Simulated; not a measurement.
All-electron atom: Cm23+ in [Xe] 4f14 5d5.

Method: scalar-relativistic Kohn-Sham, SCAN, spin-polarised, spherical densities, finite nucleus; open shells are filled with parallel spins first (spin-orbit coupling, left out, can overturn this in heavy ions); meta-GGA in the generalised Kohn-Sham scheme; Fermi nuclear charge, rms radius 5.8153 fm; computed with a radial shooting solver on a logarithmic mesh with Libxc functionals.

Energy parts (hartree):
part                       energy
total                 -31012.1370
kinetic                37149.2556
electron-nucleus      -77610.4266
Hartree                 9938.9273
exchange-correlation    -489.8933

Orbitals (lengths in bohr, moments of r in powers of bohr; <r^-3> diverges for s and p1/2):
\begin{tabular}{lrrr}
orbital & occ. & eigenvalue (hartree) & <r^-3> \\ \hline
1s up & 1 & -4755.061 & - \\
1s down & 1 & -4755.057 & - \\
2s up & 1 & -921.8941 & - \\
2s down & 1 & -921.8539 & - \\
2p up & 3 & -757.9210 & 57090 \\
2p down & 3 & -757.8787 & 57090 \\
3s up & 1 & -251.5953 & - \\
3s down & 1 & -251.5755 & - \\
3p up & 3 & -206.3533 & 14110 \\
3p down & 3 & -206.3281 & 14110 \\
3d up & 5 & -169.5131 & 1503 \\
3d down & 5 & -169.4709 & 1503 \\
4s up & 1 & -80.56332 & - \\
4s down & 1 & -80.49409 & - \\
4p up & 3 & -65.69194 & 3832 \\
4p down & 3 & -65.63020 & 3828 \\
4d up & 5 & -51.56497 & 377.6 \\
4d down & 5 & -51.48917 & 377.6 \\
4f up & 7 & -37.02158 & 86.54 \\
4f down & 7 & -36.93960 & 86.75 \\
5s up & 1 & -32.63040 & - \\
5s down & 1 & -32.27825 & - \\
5p up & 3 & -27.62454 & 1070 \\
5p down & 3 & -27.24096 & 1080 \\
5d up & 5 & -22.38561 & 100.5 \\
\end{tabular}

The highest occupied level is 5d up at -609.14 eV. Spin moment in Bohr magnetons: 5.

Empty levels of this run are not shown, since the potential may be unsettled where no density lies.

Run time: the calculation behind this took 0.26 s (wall time) on one thread (processor not recorded).
